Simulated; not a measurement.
Db10+, configuration [Rn] 5f9. All-electron calculation, scalar-relativistic Kohn-Sham, PBE, spin-polarised, spherical densities, finite nucleus; open shells are filled with parallel spins first (spin-orbit coupling, left out, can overturn this in heavy ions); Fermi nuclear charge, rms radius 5.96 fm (estimated from 0.836 A^(1/3) + 0.57 fm). Program: a radial shooting solver on a logarithmic mesh with Libxc functionals.

Unscreened Slater integrals over Kohn-Sham orbitals (hartree). They are taken over the spin-up orbitals.

integral,value
"F0(6p,6p)",0.73739
"F2(6p,6p)",0.40780
"F0(6p,5f)",0.84935
"F2(6p,5f)",0.36155
"G2(6p,5f)",0.17810
"G4(6p,5f)",0.14382
"F0(6p,6s)",0.79182
"G1(6p,6s)",0.48955
"F0(5f,5f)",1.1262
"F2(5f,5f)",0.57962
"F4(5f,5f)",0.38794
"F6(5f,5f)",0.28877
"F0(5f,6s)",0.95791
"G3(5f,6s)",0.25651
"F0(6s,6s)",0.86935

Derived for the open shells (J is the average intra-shell exchange parameter used in DFT+U). 5f: F4/F2 = 0.669, F6/F2 = 0.498, J = (286 F2 + 195 F4 + 250 F6)/6435 = 0.04874 hartree.

The calculation behind this needed 0.35 s on one thread (processor not recorded).
